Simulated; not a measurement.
Results of a calculation; reference values are marked as such.
Fr II, 86 electrons, occupied as [Hg] 6p5 7d1 (not the ground configuration).

Code: a radial shooting solver on a logarithmic mesh with Libxc functionals. Model: Dirac Kohn-Sham, BLYP, spin-unpolarised, spherical densities, finite nucleus; open shells fill j = l - 1/2 first; Fermi nuclear charge, rms radius 5.6951 fm.

Energy parts (hartree):
| part | energy |
|---|---|
| total | -24318.8262 |
| kinetic | 28952.1313 |
| electron-nucleus | -62019.0994 |
| Hartree | 9181.7899 |
| exchange-correlation | -433.6479 |

Orbitals (lengths in bohr, moments of r in powers of bohr; <r^-3> diverges for s and p1/2; r(90%) holds 90 % of the orbital's charge):
1s1/2: occ. 2; eigenvalue (hartree) -3716.151; <1/r> 111.3; <r> 0.01480; r(90%) 0.0273
2s1/2: occ. 2; eigenvalue (hartree) -679.5739; <1/r> 27.82; <r> 0.06149; r(90%) 0.0969
2p1/2: occ. 2; eigenvalue (hartree) -654.5634; <1/r> 27.79; <r> 0.05011; r(90%) 0.0843
2p3/2: occ. 4; eigenvalue (hartree) -547.6407; <1/r> 21.37; <r> 0.05966; r(90%) 0.0969; <r^-3> 28880
3s1/2: occ. 2; eigenvalue (hartree) -167.9263; <1/r> 10.17; <r> 0.1599; r(90%) 0.236
3p1/2: occ. 2; eigenvalue (hartree) -156.4731; <1/r> 10.09; <r> 0.1506; r(90%) 0.227
3p3/2: occ. 4; eigenvalue (hartree) -132.2132; <1/r> 8.398; <r> 0.1679; r(90%) 0.251; <r^-3> 6991
3d3/2: occ. 4; eigenvalue (hartree) -113.5273; <1/r> 8.301; <r> 0.1453; r(90%) 0.226; <r^-3> 1236
3d5/2: occ. 6; eigenvalue (hartree) -108.4708; <1/r> 7.941; <r> 0.1505; r(90%) 0.233; <r^-3> 980.9
4s1/2: occ. 2; eigenvalue (hartree) -40.93999; <1/r> 4.345; <r> 0.3501; r(90%) 0.502
4p1/2: occ. 2; eigenvalue (hartree) -35.85386; <1/r> 4.237; <r> 0.3495; r(90%) 0.507
4p3/2: occ. 4; eigenvalue (hartree) -29.71571; <1/r> 3.654; <r> 0.3850; r(90%) 0.557; <r^-3> 1782
4d3/2: occ. 4; eigenvalue (hartree) -21.46264; <1/r> 3.467; <r> 0.3850; r(90%) 0.572; <r^-3> 291.1
4d5/2: occ. 6; eigenvalue (hartree) -20.32052; <1/r> 3.340; <r> 0.3960; r(90%) 0.588; <r^-3> 225.2
4f5/2: occ. 6; eigenvalue (hartree) -9.53025; <1/r> 3.043; <r> 0.3945; r(90%) 0.618; <r^-3> 52.92
4f7/2: occ. 8; eigenvalue (hartree) -9.25018; <1/r> 2.996; <r> 0.4002; r(90%) 0.626; <r^-3> 49.85
5s1/2: occ. 2; eigenvalue (hartree) -8.54678; <1/r> 1.874; <r> 0.7506; r(90%) 1.06
5p1/2: occ. 2; eigenvalue (hartree) -6.67546; <1/r> 1.760; <r> 0.7890; r(90%) 1.13
5p3/2: occ. 4; eigenvalue (hartree) -5.35780; <1/r> 1.546; <r> 0.8717; r(90%) 1.25; <r^-3> 379.5
5d3/2: occ. 4; eigenvalue (hartree) -2.65184; <1/r> 1.302; <r> 1.016; r(90%) 1.49; <r^-3> 47.60
5d5/2: occ. 6; eigenvalue (hartree) -2.46880; <1/r> 1.255; <r> 1.048; r(90%) 1.54; <r^-3> 36.19
6s1/2: occ. 2; eigenvalue (hartree) -1.45749; <1/r> 0.7530; <r> 1.741; r(90%) 2.49
6p1/2: occ. 2; eigenvalue (hartree) -0.97682; <1/r> 0.6512; <r> 1.990; r(90%) 2.88
6p3/2: occ. 3; eigenvalue (hartree) -0.79278; <1/r> 0.5705; <r> 2.236; r(90%) 3.24; <r^-3> 51.49
7d3/2: occ. 1; eigenvalue (hartree) -0.11468; <1/r> 0.1413; <r> 8.708; r(90%) 12.1; <r^-3> 0.4851

The highest occupied level is 7d3/2 at -3.121 eV. Summed over all electrons, <r^2> = 140.4 bohr^2, which gives a Langevin (diamagnetic) susceptibility term of -111 x 10^-6 cm^3/mol. The electron density at the nucleus is 4.088e+06 e/bohr^3. The density falls to 0.001 e/bohr^3 at r = 3.99 bohr.

Empty levels of this run are not shown, since the potential may be unsettled where no density lies.

Time and hardware: the calculation behind this took 0.27 s of wall time on one thread (processor not recorded).
